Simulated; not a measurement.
The numbers below are computed, except where a source is named.
Question: Spin polarisation of the 4f6 shell in neutral samarium. Start: [Xe] 4f(up 3, down 3) 6s2; electrons of 4f are moved from spin down to spin up, other shells keep equal spins. Code: a radial shooting solver on a logarithmic mesh with Libxc functionals. Model: non-relativistic Kohn-Sham, BLYP, spin-polarised, spherical densities, point nucleus. Estimate the energy gained and the exchange splitting at a moment of 6 Bohr magnetons.

Answer: At moment 6 the spin-polarisation energy is -6.257 eV and the 4f exchange splitting 4.125 eV, that is 0.688 eV per Bohr magneton; E = -I m^2/4 would give I = 0.695 eV.

Cost: of two timed runs behind this, the shorter took 0.2 s of wall time and the longer 0.22 s, on one thread (processor not recorded).
